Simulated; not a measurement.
Reactions of C₂H₇NOSi (`C[SiH2]C(N)=O`).

Calculated with an electronic-structure code (gas phase, PBE0-D4/def2-TZVP geometries, no zero-point term in ΔE). CBS: MP2 limit from def2 TZ/QZ plus the TZ coupled-cluster correction, frozen cores. This one scheme is used for every species. Double bonds are as drawn, so ΔE can hold a change between cis and trans. For Br, Ge, Se outer-core shells are correlated without core-valence functions, which leaves a few kJ/mol of doubt a bond. Scalar relativity is left out up to krypton. One conformer a species, not always the lowest.

(1) Order these by ΔE at CCSD(T)/CBS, lowest first. (An estimate is asked.)
A. `C[SiH2]C(N)=O` + `[BH2][AlH][OH]` → `[BH2][AlH][O][SiH2]C` + `NC=O`
B. `C[SiH2]C(N)=O` + `[CH3][GeH3]` → `C[SiH2][GeH2][CH3]` + `NC=O`
C. `C[SiH2]C(N)=O` + NH₃ → `NC(N)=O` + `C[SiH3]`
D. `C[SiH2]C(N)=O` + H₂S → `NC(=O)S` + `C[SiH3]`
E. `C[SiH2]C(N)=O` + `C[SeH]` → `C[SiH2][Se]C` + `NC=O`
F. `C[SiH2]C(N)=O` + `OB(O)O` → `C[SiH2]OB(O)O` + `NC=O`
G. `C[SiH2]C(N)=O` + `[Cl][AlH][Cl]` → `[CH3][Al]([Cl])[Cl]` + `NC(=O)[SiH3]`
H. `C[SiH2]C(N)=O` + `F/C=C/Br` → `C/C(Br)=C\F` + `NC(=O)[SiH3]`

Largest T1 diagnostic: 0.016, for `NC(=O)[SiH3]`.

Answers

(1) A (-125.6 kJ/mol), F (-109.5 kJ/mol), E (-77.7 kJ/mol), B (-25.9 kJ/mol), C (-13.6 kJ/mol), G (-4.3 kJ/mol), D (+16.0 kJ/mol), H (+25.7 kJ/mol).

Wall-clock times of runs on species here (3 to 14 atoms): PBE0-D4/def2-TZVP relaxation (20 runs), 0.6 to 81 s each on 2 to 4 threads, plus one NVIDIA H100 GPU for 2 of the runs; PBE0-D4/def2-TZVP vibrational analysis (16 runs), 2.9 s to 2.7 min each on 2 to 4 threads. They ran on various AMD EPYC, Arm Neoverse and Intel Xeon processors (where recorded). Some hosts and some GPUs were shared, and the program was a development build.
